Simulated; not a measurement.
Polarisabilities and homonuclear dispersion coefficients (atomic units). Calculated with a radial shooting solver on a logarithmic mesh with Libxc functionals: scalar-relativistic Kohn-Sham, LDA (Slater exchange, Perdew-Wang correlation), spin-unpolarised, spherical densities, finite nucleus; Fermi nuclear charge, rms radius of each element as measured or else 0.836 A^(1/3) + 0.57 fm. Response by self-consistent Sternheimer equations with the Hartree and adiabatic LDA kernel, the relativistic mass of each level held fixed and spin-orbit coupling left out. For heavy and open-shell atoms this level of theory can miss by tens of per cent. "Uncoupled" leaves out the induced potential. Quadrupole and octupole values are given only where no p, d or f shell is open.

species	configuration	alpha1 (bohr^3)	alpha1, uncoupled	alpha2 (bohr^5)	alpha3 (bohr^7)	C6	C8	recommended alpha1
Sb	[Kr] 4d10 5s2 5p3	50.82	77.99	-	-	563.1	-	43 +/- 2
U2+	[Rn] 5f4	28.32	192.8	-	-	-	-	-
Es2+	[Rn] 5f11	10.55	26.39	-	-	75.54	-	-
Hg+	[Xe] 4f14 5d10 6s1	18.05	33.11	96.54	925.6	137.4	3477	-
Ac	[Rn] 6d1 7s2	185.6	381.5	-	-	3388	-	203 +/- 12
In+	[Kr] 4d10 5s2	22.77	43.79	119.2	1192	155.4	4657	-
Rh+	[Kr] 4d8	14.29	22.29	-	-	90.08	-	-
No2+	[Rn] 5f14	8.690	21.05	21.77	250.8	61.91	842.0	-
As2+	[Ar] 3d10 4s2 4p1	9.877	16.15	-	-	43.17	-	-
Au+	[Xe] 4f14 5d10	14.24	24.77	140.5	753.6	106.7	2707	-

Recommended values: Schwerdtfeger and Nagle, table of static dipole polarisabilities (2023 update), measured or computed.

Beside tabulated values, note that spin-unpolarised runs miss the spin-polarisation part of the exchange energy of open shells.

Timing: 10 timed runs behind this took 0.34 to 0.88 s of wall time each (median 0.67 s), on one thread (processor not recorded).
